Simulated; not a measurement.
The same group exchange along the group B, Al, Ga, In.

Program: an electronic-structure code. Geometries: PBE0-D4/def2-TZVP. ΔE: electronic, gas phase. CCSD(T)/CBS adds triple-zeta CCSD(T) − MP2 to the extrapolated MP2 energy (def2 sets, frozen cores). This one scheme is used for every species. Double bonds are as drawn, so ΔE can hold a change between cis and trans. Functionals use def2-TZVPP. B3LYP here is the variant with VWN-RPA as its local correlation; programs differ in this. Elements past krypton have def2 core potentials. For Ga, In, Se outer-core shells are correlated without core-valence functions, which leaves a few kJ/mol of doubt a bond. Scalar relativity is left out up to krypton. Each species was taken in one conformer, which may not be the lowest.

| reaction | CCSD(T)/CBS(def2) (kJ/mol) |
| --- | --- |
| `B[SeH]` + `C=C[SiH2]O` → `O[SiH2]/C=C/[SeH]` + BH₃ | 132 |
| `[AlH2][SeH]` + `C=C[SiH2]O` → `O[SiH2]/C=C/[SeH]` + `[AlH3]` | 165 |
| `[GaH2][SeH]` + `C=C[SiH2]O` → `O[SiH2]/C=C/[SeH]` + `[GaH3]` | ? |
| `[SeH][InH2]` + `C=C[SiH2]O` → `O[SiH2]/C=C/[SeH]` + `[InH3]` | 162 |

**Question.** Fill in the missing values. (Estimate.)

**Answer.** The program gave: `[GaH2][SeH]` + `C=C[SiH2]O` → `O[SiH2]/C=C/[SeH]` + `[GaH3]`: +155.6 kJ/mol.

Largest T1 diagnostic: 0.014, for `[InH3]`.

Wall times of runs on species here (4 to 11 atoms): PBE0-D4/def2-TZVPP single point (10 runs), 0.35 to 7 s each on 2 to 4 threads; PBE0-D4/def2-TZVP vibrational analysis (9 runs), 3.5 s to 4 min each on 2 threads. The processor was Arm Neoverse N1 (where recorded). Some hosts were shared, so the times are rough. The program was a development build.
